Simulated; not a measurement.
`C=CCC[SiH3]` and `C=CCN` differ in one atom or group.

PBE0-D4/def2-TZVP geometries, multiplicity 1. Each molecule was computed in one conformer, which needn't be the lowest.

```csv
property,`C=CCC[SiH3]`
HOMO–LUMO gap (B3LYP/def2-TZVPP) / eV,7.17
LUMO energy (PBE0/def2-TZVPP) / eV,0.14
HOMO–LUMO gap (PBE/def2-TZVPP) / eV,5.51
size of the dipole moment (PBE/def2-TZVPP) / D,1.02
HOMO energy (PBE/def2-TZVPP) / eV,-6.38
LUMO energy (ωB97M-V/def2-TZVPP) / eV,2.02
```

Give the same properties after the change, and the shifts. (An estimate is asked.)

Computed: 
```json
{"property": "HOMO–LUMO gap (B3LYP/def2-TZVPP) / eV", "`C=CCN`": "6.63", "shift": "-0.54"}
{"property": "LUMO energy (PBE0/def2-TZVPP) / eV", "`C=CCN`": "0.25", "shift": "0.11"}
{"property": "HOMO–LUMO gap (PBE/def2-TZVPP) / eV", "`C=CCN`": "4.59", "shift": "-0.92"}
{"property": "size of the dipole moment (PBE/def2-TZVPP) / D", "`C=CCN`": "1.37", "shift": "0.35"}
{"property": "HOMO energy (PBE/def2-TZVPP) / eV", "`C=CCN`": "-5.38", "shift": "1.00"}
{"property": "LUMO energy (ωB97M-V/def2-TZVPP) / eV", "`C=CCN`": "2.19", "shift": "0.17"}
```

With PBE0 the HOMO rises by 0.63 eV and the LUMO rises by 0.11 eV, so the gap narrows by about 0.52 eV. PBE moves the HOMO by 1.00 eV and ωB97M-V by 0.47 eV. Dipoles are sizes alone; their direction can turn.

B3LYP here is the variant with VWN-RPA as its local correlation; programs differ in this.

Positive LUMOs are unbound, so they and the gaps depend on the basis.

Wall times of runs on species here (11 to 15 atoms): PBE0-D4/def2-TZVPP single point (2 runs), 1.9 to 3.6 s each on 2 to 4 threads; B97M-V/def2-TZVPP single point, 6 s on 2 threads; PBE0-D4/def2-TZVP relaxation (2 runs), 14 to 37 s each on 2 to 4 threads; PBE0-D4/def2-TZVP vibrational analysis, 86 s on 2 threads. The processor was Arm Neoverse V2 (where recorded). Some hosts were shared with other jobs. The program was a development build.
